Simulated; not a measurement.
Cost and result for the atomization energy of C2H9ClSi2 (`[SiH3]CC([SiH3])Cl`) (14 atoms, 13 bonds).

Cartesian coordinates in Å:
```
Si -1.898 -0.397 -0.143
C -0.579 0.955 -0.130
C 0.703 0.587 0.588
Si 1.720 -0.809 -0.188
Cl 1.816 2.014 0.654
H -2.049 -0.974 1.221
H -3.190 0.206 -0.563
H -1.549 -1.490 -1.086
H -0.368 1.239 -1.166
H -1.027 1.834 0.346
H 0.497 0.350 1.634
H 1.994 -0.464 -1.605
H 0.944 -2.078 -0.130
H 2.984 -0.974 0.567
```

Charge 0, multiplicity 1. The structure was optimised at the PBE0-D4/def2-TZVP level. It is one conformer, not always the lowest. Program: an electronic-structure code. All runs use 2 threads of an AMD EPYC 7R13 on a shared host and a share of an NVIDIA H100 80 GB. Times are those of one run each, without the atoms' runs, and a repeat can differ threefold. Electronic energies, without spin–orbit coupling; frozen cores. CCSD(T)/CBS adds CCSD(T) − MP2 in def2-TZVPP to the MP2 limit, and its time is that of the two runs behind it. T1 = 0.011. B3LYP takes the VWN-RPA correlation (the form of Gaussian; ORCA's B3LYP/G).

CCSD(T)/CBS is a level of theory with its own doubt, some kJ/mol a heavy atom from the limit and from the frozen cores, so smaller differences don't rank the functionals.

```csv
level,functions,wall time
PBE0-D4/def2-TZVPP,314,1.8 s
PBE-D4/def2-TZVPP (with forces),314,2 s
B3LYP-D4/def2-TZVPP (with forces),314,2.2 s
r2SCAN-D4/def2-TZVPP (with forces),314,2.5 s
B2PLYP/def2-TZVPP,314,2.6 s
ωB97X-V/def2-TZVPP,314,2.8 s
ωB97M-V/def2-TZVPP (with forces),314,3.1 s
CCSD(T)/def2-TZVPP,314,3.8 s
MP2/def2-QZVPP,594,4 s
CCSD(T)/CBS(def2),–,7.9 s
```

Question: What atomization energy does each give, and how far from CCSD(T)/CBS? (An estimate is asked.)

Answer: Computed: 
| level | atomization (kcal/mol) | difference from CCSD(T)/CBS | per bond |
| --- | --- | --- | --- |
| PBE0-D4/def2-TZVPP | 1103.9 | -4.4 | -0.3 |
| PBE-D4/def2-TZVPP (with forces) | 1110.2 | 1.9 | 0.1 |
| B3LYP-D4/def2-TZVPP (with forces) | 1105.4 | -2.9 | -0.2 |
| r2SCAN-D4/def2-TZVPP (with forces) | 1107.8 | -0.5 | 0.0 |
| B2PLYP/def2-TZVPP | 1090.9 | -17.4 | -1.3 |
| ωB97X-V/def2-TZVPP | 1113.6 | 5.3 | 0.4 |
| ωB97M-V/def2-TZVPP (with forces) | 1110.4 | 2.1 | 0.2 |
| CCSD(T)/def2-TZVPP | 1081.4 | -26.9 | -2.1 |
| MP2/def2-QZVPP | 1100.6 | -7.7 | -0.6 |
| CCSD(T)/CBS(def2) | 1108.3 | 0.0 | 0.0 |

In def2-TZVPP, CCSD(T) changes the Hartree–Fock value by +244.9 kcal/mol (the triples alone add +12.7 kcal/mol) and MP2 changes it by +248.1 kcal/mol; breaking electron pairs costs correlation energy, which Hartree–Fock lacks. The D4 term adds +14.1 kcal/mol with B3LYP and +7.5 kcal/mol with PBE0; it sums over pairs of atoms, weighted by their polarisabilities, and B3LYP, whose exchange is more repulsive, gets the larger term. From PBE to PBE0 (25 % exact exchange), in def2-TZVPP and without D4, the atomization energy moves by −5.0 kcal/mol: exact exchange takes away binding that semilocal exchange gives to molecules.
